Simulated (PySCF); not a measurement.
# Polarisability and C₆ of Rf⁹¹⁺ (rutherfordium, charge +91)

[Ne] 3s2 3p1, 2P determinant. All numbers are calculated (PySCF 2.14, the spin-free X2C one-electron Hamiltonian (Gaussian nucleus), in an even-tempered Gaussian basis (16 s from 36 bohr⁻², ratio 2.5; 13 p from 47 bohr⁻², ratio 2.5; 4 d from 180 bohr⁻², ratio 2.7; 4 f from 260 bohr⁻², ratio 2.7)). Coupled (time-dependent) response in atomic units; α is the mean over directions.

```csv
method,mean α (bohr³),"α xx, yy, zz",C₆ (like pair),S(−4)
UHF,0.0002647,"0.0002993, 0.0001953, 0.0002993",4.007e-06,5.409e-08
PBE0,0.0002629,"0.0002972, 0.0001943, 0.0002972",3.968e-06,5.343e-08
```

S(−4) is the Cauchy moment in α(ω) = α(0) + S(−4) ω² + …

Spin-orbit coupling is absent.

α(iu) at PBE0:

```
u (hartree)  α(iu) (bohr³)
          0      0.0002629
       8.00      0.0002595
       16.0      0.0002499
       32.0      0.0002181
       48.0      0.0001808
       64.0      0.0001470
       80.0      0.0001196
        120      7.574e-05
        160      5.293e-05
        240      3.209e-05
        400      1.798e-05
```

A single London oscillator, α(iu) = α/(1 + u²/ω²), gives C₆ = (3/4) ω α². Matching the computed C₆ needs ω = 4 × 3.968e-06 / (3 × 0.0002629²) = 76.5 hartree.

For an ion, C₆ is the dispersion term alone; charge-induced terms of lower order in 1/R come first.

The components differ because the open shell of this determinant is not spherical; for a pure term their mean is the scalar polarisability.

Spin-orbit coupling, absent here, splits the open shell strongly.
